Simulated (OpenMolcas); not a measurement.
Multiconfigurational calculation on Pa4+

Pa4+ with 6 ligands (fluoride, chloride on the axis) in tetragonal octahedral coordination (D4h) at 2.21 Å, the axial distance 2.661 Å. A charge of +0.333 e stands 3.2 Å behind each ligand. Ligand basis ANO-RCC-VDZP. With inversion symmetry the input lists one of each pair of outer charges.

Input:

```
&GATEWAY
Coord
7

Pa 0.0 0.0 0.0
F 2.210000 0.000000 0.000000
F 0.000000 2.210000 0.000000
F -2.210000 0.000000 0.000000
F 0.000000 -2.210000 0.000000
Cl 0.000000 0.000000 2.660840
Cl 0.000000 0.000000 -2.660840
Basis=Pa.ANO-RCC-VDZP,Cl.ANO-RCC-VDZP,F.ANO-RCC-VDZP
Group=XYZ
NoMove
AngMom=0.0 0.0 0.0
AMFI
RICD
XField
3 Angstrom 0
5.410000 0.000000 0.000000 0.333333
0.000000 5.410000 0.000000 0.333333
0.000000 0.000000 5.860840 0.333333
&SEWARD
&RASSCF
FileOrb=start.orb
Symmetry=2
Spin=2
nActEl=1 0 0
Inactive=40 41
Ras2=0 7
CIRoot=7 7 1
SDav=7
CIMx=300
Iter=150 100
PrWF=0.3
OrbListing=Nothing
MaxOrb=0
LevShft=1.0
>>> COPY $Project.JobIph JOB001
&RASSI
NrOfJobIphs=1 7
1 2 3 4 5 6 7
IphNames
JOB001
EJob
SpinOrbit
DIPRint=1.0
SOCoupling=1000.0
Subsets=2
Property=9
'ANGMOM' 1 'ANGMOM' 2 'ANGMOM' 3 'MLTPL  1' 1 'MLTPL  1' 2 'MLTPL  1' 3
'AMFI' 1 'AMFI' 2 'AMFI' 3
SOProperty=3
'ANGMOM' 1 'ANGMOM' 2 'ANGMOM' 3
```

Launched by
```bash
OMP_NUM_THREADS=1 MOLCAS_MEM=2457 MOLCAS_PROJECT=a pymolcas a.inp > a.log  # once for each step of the input, in one work folder
```

A driver script runs the steps one by one and writes start.orb anew before each from the orbitals found so far.

Output, cut to the results:

```
--- SEWARD ---
Basis set label: PA.ANO-RCC...8S7P5D3F1G.

      Electronic valence basis set:
      ------------------
      Associated Effective Charge  91.000000 au
      Associated Actual Charge     91.000000 au
      Nuclear Model: Point charge

      Shell  nPrim  nBasis  Cartesian Spherical Contaminant
         s      27       8        X
         p      24       7        X
         d      18       5                 X
         f      14       3                 X
         g       6       1                 X
                  Relativistic Douglas-Kroll-Hess integrals:
                    - DKH order of Hamiltonian: 2
                    - DKH order of Properties : 0
                  Atomic mean-field integrals
--- RASSCF ---
Wave function specifications:
      -----------------------------

      Number of closed shell electrons         162
      Number of electrons in active shells       1
      Max number of holes in RAS1 space          0
      Max nr of electrons in RAS3 space          0
      Number of inactive orbitals               81
      Number of active orbitals                  7
      Number of secondary orbitals              88
      Spin quantum number                      0.5
      State symmetry                             2
Orbital specifications:
      -----------------------

      Symmetry species                           1   2
                                                ag  au
      Frozen orbitals                            0   0
      Inactive orbitals                         40  41
      Active orbitals                            0   7
      RAS1 orbitals                              0   0
      RAS2 orbitals                              0   7
      RAS3 orbitals                              0   0
      Secondary orbitals                        48  40
      Deleted orbitals                           0   0
      Number of basis functions                 88  88
      Number of CSFs                             7
      Number of root(s) required                 7
      Iter CI   SX   CI       RASSCF       Energy    max ROT     max BLB   max BLB  Level Ln srch  Step   QN
          iter iter root      energy       change     param      element    value   shift minimum  type update
 Nr of preliminary CI iterations:   1
      Total energies have been shifted. Add               -28000.00 au
        1   1   10    0  -497.93745975    0.00E+00  -7.47E-02   25  64 1 -2.83E-01*  0.73   0.00    SX    NO
        2   1   10    0  -498.71363685   -7.76E-01* -5.33E-02   40  52 1  1.60E-01*  0.68   0.00    SX    NO
        3   1    9    0  -498.82342600   -1.10E-01* -2.34E-02   40  52 1  7.38E-02*  0.76   0.00    SX    NO
        4   1    9    0  -498.84463178   -2.12E-02* -1.15E-02   40  52 1  3.67E-02*  0.78   0.00    SX    NO
        5   1    9    0  -498.85051066   -5.88E-03* -1.27E-02   40  52 1  1.91E-02*  0.78   2.20    LS   YES
        6   1    9    0  -498.85301949   -2.51E-03*  3.08E-03   41  58 2 -6.32E-03*  0.79   1.09    QN   YES
        7   1    8    0  -498.85332009   -3.01E-04*  1.88E-03   41  58 2 -3.08E-03*  0.79   1.62    LS   YES
        8   1    8    0  -498.85337145   -5.14E-05* -6.69E-04   22  61 2 -2.32E-03*  0.79   1.02    QN   YES
        9   1    8    0  -498.85341282   -4.14E-05* -7.09E-04   41  45 2  9.82E-04*  0.79   1.44    QN   YES
       10   1    7    0  -498.85342384   -1.10E-05* -3.69E-04   41  45 2  4.43E-04*  0.79   1.26    QN   YES
       11   1    7    0  -498.85342549   -1.65E-06* -1.46E-04   35  80 2  1.75E-04*  0.79   1.38    QN   YES
       12   1    6    0  -498.85342580   -3.13E-07* -3.69E-05   30  54 1 -6.59E-05   0.79   1.24    QN   YES
       13   1    5    0  -498.85342584   -4.12E-08*  1.55E-05   30  54 1 -3.43E-05   0.79   1.35    QN   YES
       14   1    5    0  -498.85342585   -7.83E-09  -6.61E-06   30  54 1 -1.22E-05   0.79   1.30    QN   YES
      Convergence after 14 iterations
       15   1    5    0  -498.85342585   -1.44E-09  -6.61E-06   34  80 1 -5.27E-06   0.79   1.30    QN   YES
      Natural orbitals and occupation numbers for root  1
      sym 2:  -0.000000   1.000000   0.000000   0.000000  -0.000000  -0.000000   0.000000
      Natural orbitals and occupation numbers for root  2
      sym 2:  -0.000000  -0.000000   0.000000  -0.000000   1.000000  -0.000000   0.000000
      Natural orbitals and occupation numbers for root  3
      sym 2:   0.000000  -0.000000   1.000000   0.000000   0.000000   0.000000   0.000000
...
--- RASSI ---
SPIN-FREE ENERGIES:
  (Shifted by EMIN (a.u.) =     -28498.8688333904)

 SF State       Relative EMIN(au)   Rel lowest level(eV)    D:o, cm**(-1)

     1             0.0000000000        0.0000000000              0.0000
     2             0.0074498837        0.2027216635           1635.0605
     3             0.0074498837        0.2027216635           1635.0605
     4             0.0120696762        0.3284326216           2648.9877
     5             0.0173858168        0.4730921759           3815.7457
     6             0.0317487521        0.8639275573           6968.0457
     7             0.0317487521        0.8639275573           6968.0457
     Dipole printing threshold changed to   1.00000000E+00
Eigenvalues of complex Hamiltonian:
   -----------------------------------
  (Shifted by EMIN (a.u.) =     -28498.8688333904)

 SO State       Relative EMIN(au)   Rel lowest level(eV)    D:o, cm**(-1)

     1            -0.0109936081        0.0000000000              0.0000
     2            -0.0109936081        0.0000000000              0.0000
     3            -0.0024304239        0.2330161116           1879.4017
     4            -0.0024304239        0.2330161116           1879.4017
     5             0.0063015433        0.4706250451           3795.8470
     6             0.0063015433        0.4706250451           3795.8470
     7             0.0159374130        0.7328304173           5910.6759
     8             0.0159374130        0.7328304173           5910.6759
     9             0.0248704993        0.9759120782           7871.2617
    10             0.0248704993        0.9759120782           7871.2617
    11             0.0329819109        1.1966348314           9651.5108
    12             0.0329819109        1.1966348314           9651.5108
    13             0.0411854302        1.4198639632          11451.9752
    14             0.0411854302        1.4198639632          11451.9752
...
```

Spin-orbit levels above the lowest (labels of D4, the rotations of D4h):

```
E (cm-1)  Degeneracy  Label  2S+1     J  |mJ| (%)               g
     0.0           2   E3/2     2  2.61  3/2 (82)  1.04 1.04 1.09
    1879           2   E1/2     2  2.57  1/2 (96)  0.21 2.31 2.31
    3796           2   E3/2     2  2.69  5/2 (73)  0.37 0.37 2.62
    5911           2   E3/2     2  3.54  5/2 (60)  1.85 3.46 3.46
    7871           2   E1/2     2  3.45  1/2 (89)  0.47 3.87 3.87
    9652           2   E3/2     2  3.32  3/2 (51)  0.29 2.79 2.79
   11452           2   E1/2     2  3.41  7/2 (84)  0.44 0.44 6.36
```

No measured value stands beside these numbers; the geometry is a model, was not optimised and need not be the one that this ion takes.

The RASSCF and RASSI steps took 21 s on 1 thread of Arm Neoverse V1, on a shared host; the integral step is not counted.
